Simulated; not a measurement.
The numbers below are computed, except where a source is named.
Species: Se II. Configuration: [Ar] 3d10 4s2 4p3. Code: a radial shooting solver on a logarithmic mesh with Libxc functionals. Model: Dirac Kohn-Sham, PBEsol, spin-unpolarised, spherical densities, finite nucleus; open shells are shared between the two j in proportion to 2j + 1; Fermi nuclear charge, rms radius 4.14 fm.

X-ray form factor f0, the Fourier transform of the density (f0(0) = 33):

| sin(theta)/lambda (1/angstrom) | f0 (electrons) |
|---|---|
| 0.05 | 32.447 |
| 0.1 | 30.979 |
| 0.15 | 29.024 |
| 0.2 | 26.975 |
| 0.25 | 25.053 |
| 0.3 | 23.316 |
| 0.4 | 20.292 |
| 0.5 | 17.629 |
| 0.6 | 15.230 |
| 0.8 | 11.368 |
| 1 | 8.833 |
| 1.25 | 7.050 |
| 1.5 | 6.069 |
| 2 | 4.775 |

Time and hardware: the calculation behind this took 0.13 s on one thread (processor not recorded).
